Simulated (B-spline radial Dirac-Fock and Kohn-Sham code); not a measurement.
**Scattering functions of In³⁰⁺**

System: the In³⁰⁺ ion in the configuration [Ar] 3d1.

Level of theory: configuration-average Dirac-Fock orbitals; a radial finite-basis atomic code. f₀ is the Fourier transform of the spherical electron density, S the Waller-Hartree incoherent function, and s = sin θ/λ.

| s (Å⁻¹) | f₀ | S |
| --- | --- | --- |
| 0 | 19.000 | 0.000 |
| 0.1 | 18.917 | 0.087 |
| 0.11 | 18.900 | 0.105 |
| 0.14 | 18.838 | 0.170 |
| 0.16 | 18.789 | 0.222 |
| 0.19 | 18.704 | 0.311 |
| 0.23 | 18.569 | 0.451 |
| 0.27 | 18.410 | 0.616 |
| 0.33 | 18.129 | 0.903 |
| 0.39 | 17.801 | 1.235 |
| 0.46 | 17.364 | 1.669 |
| 0.55 | 16.730 | 2.286 |
| 0.65 | 15.949 | 3.023 |
| 0.78 | 14.856 | 4.019 |
| 0.93 | 13.550 | 5.162 |
| 1.1 | 12.103 | 6.385 |
| 1.31 | 10.476 | 7.737 |
| 1.57 | 8.826 | 9.148 |
| 1.86 | 7.483 | 10.420 |
| 2.22 | 6.391 | 11.656 |
| 2.64 | 5.570 | 12.777 |
| 3.15 | 4.794 | 13.864 |
| 3.75 | 3.940 | 14.891 |

f₀ starts at the number of electrons, 19, and has fallen to half at s ≈ 1.46 Å⁻¹. The sum of ⟨r²⟩ over the electrons is 1.126 bohr².

Values without a named source are computed, but for edge energies of neutral atoms, which are taken from tables.
